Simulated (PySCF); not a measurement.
**Electric field gradients of Au(SPMe3)F (C[P+](C)(C)[S-]->[Au][F], C3H9AuFPS)**

Geometry:
```
atom   x (Å)   y (Å)   z (Å)
 Au1   0.808  -1.832  -2.326
  S2   1.109  -1.905  -0.041
  P3   0.141  -0.180   0.340
  C4  -1.592  -0.191  -0.181
  C5   0.152   0.105   2.128
  C6   0.912   1.265  -0.428
  H7  -2.092   0.746   0.106
  H8  -2.094  -1.049   0.288
  H9  -1.623  -0.322  -1.273
 H10  -0.373   1.039   2.378
 H11  -0.340  -0.742   2.627
 H12   1.194   0.161   2.474
 H13   0.889   1.128  -1.519
 H14   1.960   1.317  -0.104
 H15   0.380   2.187  -0.146
 F16   0.535  -1.760  -4.258
```

Method: field gradients with picture change at PBE0/pcSseg-1 (x2c-TZVPall-2c with s functions decontracted on Au), 2c X2C, spin–orbit coupling included (SNSO), gas phase, finite nuclei, structure from PBE0-D3(BJ)/def2-SVP; PySCF 2.14.0.

Quadrupole moments (barn): 197Au 0.547, 33S -0.0678. Density functionals give field gradients at transition metals only roughly, most of all for d10 centres.

**Question.** Give Vzz, the asymmetry η and eQq/h.

**Answer.** 
```
nucleus  atoms  Vzz (au)     η  eQq/h (MHz)
  197Au    Au1    -4.934  0.32       -634.1
    33S     S2     2.224  0.74        -35.4
```

**Question.** Where would the pure NQR of 197Au at Au1 lie?

**Answer.** I = 3/2: ν = ½|eQq/h|(1 + η²/3)^½ = 322 MHz, an estimate for the free molecule; solids mostly lie some per cent lower.

**Question.** What do the heavy atoms' gradients become without picture change?

**Answer.** 
```tsv
atoms	with picture change	without
Au1	-4.934	-7.792
```

Vzz in au. Without picture change the untransformed operator acts on decoupled orbitals, whose amplitude near the nucleus is too large.

Cost: the PySCF run behind this (16 atoms in its input) took 10 min of wall time on one thread of Arm Neoverse V2, with a peak memory of 2.2 GiB. The host was shared with other jobs.
